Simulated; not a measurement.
Program: an electronic-structure code. Geometries: PBE0-D4/def2-TZVP. ΔE: electronic, gas phase. CCSD(T)/CBS is the MP2 limit (def2-TZVPP, def2-QZVPP) plus CCSD(T) − MP2 in def2-TZVPP, frozen cores. This one scheme is used for every species. DFT in def2-TZVPP. B3LYP here is the variant with VWN-RPA as its local correlation; programs differ in this. Scalar relativity is left out up to krypton. Each species was taken in one conformer, which may not be the lowest.

`[CH3][Zn][F]` + CH₃OH → `C[O][Zn][CH3]` + H–F  (ligand exchange at a Zn–F bond)

```csv
level,ΔE (kJ/mol),difference from CCSD(T)/CBS
revPBE-D4,47.7,0.4
r2SCAN0-D4,50.6,3.3
ωB97X-V,53.4,6.1
revPBE,54.4,7.1
B3LYP,55.8,8.5
r2SCANh,51.8,4.5
BHLYP,57.2,9.9
HF/def2-SVP,57.5,10.2
HF/def2-TZVPP,62.4,15.1
SCS-MP2/def2-QZVPP,48.0,0.7
CCSD(T)/CBS,47.3,0
```

Largest T1 diagnostic among the species: 0.016.

In def2-TZVPP, CCSD(T) changes the Hartree–Fock value by −17.7 kJ/mol (the triples alone add −2.8 kJ/mol) and MP2 by −21.5 kJ/mol. The D4 term adds −4.8 kJ/mol with B3LYP and −2.7 kJ/mol with PBE0; it sums over pairs of atoms, weighted by their polarisabilities, and B3LYP, whose exchange is more repulsive, gets the larger term. Leaving LDA and LC-ωPBE aside and taking each functional with its dispersion term where it has one, the values, not all of them listed here, spread over 8.0 kJ/mol, from PBE-QIDH to B97M-V. LDA lies −8.9 kJ/mol from PBE without D4.

Wall-clock times of runs on species here (2 to 6 atoms): CCSD(T)/def2-SVP single point (2 runs), 0.15 to 0.55 s each; CCSD(T)/def2-QZVPP single point (2 runs), 0.75 to 87 s each. They ran on 2 threads (processor not recorded). The program was a development build.
